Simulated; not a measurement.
Reactions of `C[Si](O)(O)O`.

Program: an electronic-structure code. Geometries: PBE0-D4/def2-TZVP. ΔE: electronic, gas phase. CBS: MP2 limit from def2 TZ/QZ plus the TZ coupled-cluster correction, frozen cores. This one scheme is used for every species. Elements past krypton have def2 core potentials. For Br, Ga, Ge, Sb, Ti outer-core shells are correlated without core-valence functions, which leaves a few kJ/mol of doubt a bond. Scalar relativity is left out up to krypton. Each species was taken in one conformer, which may not be the lowest. Close contacts that the SMILES don't draw, and that count in the energies: Ga···O 2.20 Å in `O[Si](O)(O)[O][GaH2]`.

(1) Order these by ΔE at CCSD(T)/CBS, lowest first. (Estimate.)
A. `C[Si](O)(O)O` + `C=C[SiH](O)S[SiH2]O` → `O[SiH2]S[Si](O)(O)O` + `C=C[SiH](C)O`
B. `C[Si](O)(O)O` + `[GaH2][O][SbH2]` → `O[Si](O)(O)[O][GaH2]` + `[CH3][SbH2]`
C. `C[Si](O)(O)O` + `[F][Ti]([F])([Br])[Br]` → `C[Si](O)(O)Br` + `[OH][Ti]([F])([F])[Br]`
D. `C[Si](O)(O)O` + `[OH][GaH2]` → `O[Si](O)(O)[O][GaH2]` + CH₄
E. `C[Si](O)(O)O` + `C[SiH](O)O[SiH3]` → `C[SiH](O)O[Si](C)(O)O` + `O[SiH3]`
F. `C[Si](O)(O)O` + `O[SiH2]F` → `O[Si](O)(O)O[SiH2]F` + CH₄
G. `C[Si](O)(O)O` + `C[O][Al]([F])[Cl]` → `O[Si](O)(O)[O][Al]([F])[Cl]` + `CC`
H. `C[Si](O)(O)O` + `[OH][GeH]([OH])[F]` → `C[O][GeH]([OH])[F]` + `O[SiH](O)O`

Largest T1 diagnostic: 0.022, for `[OH][Ti]([F])([F])[Br]`.

## Answers

(1) G (-45.9 kcal/mol), D (-34.7 kcal/mol), F (-32.0 kcal/mol), B (-26.8 kcal/mol), E (+0.6 kcal/mol), A (+2.7 kcal/mol), C (+6.4 kcal/mol), H (+25.8 kcal/mol).

Wall-clock times of runs on species here (5 to 18 atoms): PBE0-D4/def2-TZVP relaxation (23 runs), 0.85 s to 3.6 min each on 2 to 8 threads, plus one NVIDIA H100 GPU for 9 of the runs; PBE0-D4/def2-TZVP vibrational analysis (17 runs), 1.7 s to 5.1 min each on 2 to 8 threads, plus one NVIDIA H100 GPU for 3 of the runs. They ran on various AMD EPYC, Arm Neoverse and Intel Xeon processors (where recorded). Some hosts and some GPUs were shared, and the program was a development build.
